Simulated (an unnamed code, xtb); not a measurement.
One start, two levels: [Cl4HSi2]+ (intended: bonds 4 Cl–Si, 1 H–Si, 1 Si–Si), bond Si3-Cl4 stretched by 0.9 A.

```xyz
7

Cl     0.9477     1.4737    -2.3478
Si    -0.3754     0.7254    -1.1345
Si     0.0966    -0.6955     0.7707
Cl     1.7557     0.8588     2.5706
Cl     1.0228    -2.3178     0.0554
Cl    -1.6912    -1.1333     1.5480
H     -1.7565     1.0888    -1.4624
```
Charge +1, spin multiplicity 1.

With GFN2-xTB (xtb 6.7.1) the first stationary point (not proven a minimum (small imaginary modes left: 12i cm⁻¹)) lies 43.9 kcal/mol below the start; the intended bonds are there; point group C1.

Task: What does B3LYP (VWN5)/def2-TZVP, restricted as run in the unnamed code give from the same start?

Result: The same connectivity: the first stationary point (very flat minimum (lowest mode 6 cm⁻¹; its symmetry is not resolved)) lies 60.8 kcal/mol below the start; the intended bonds are there; point group C1, close to Cs.
Distances (Å): Cl1–Si2 1.981, Si2–Si3 2.391, Si2–H7 1.478, Si3–Cl4 2.007, Si3–Cl5 2.019, Si3–Cl6 2.018; angles (°): Cl1–Si2–Si3 123.3, Cl1–Si2–H7 112.3, Si3–Si2–H7 124.5, Si2–Si3–Cl4 108.6, Si2–Si3–Cl5 102.0, Si2–Si3–Cl6 102.5, Cl4–Si3–Cl5 114.2, Cl4–Si3–Cl6 114.2, Cl5–Si3–Cl6 113.6.  Bonds are judged by distance (1.2 times the sum of covalent radii, 1.32 for bridging hydrogen, 1.5 where pieces are held stiffly; atoms across a flat four-ring of two O, N, S or halogen bridges, and doubly bridged s-block atoms, are not joined).
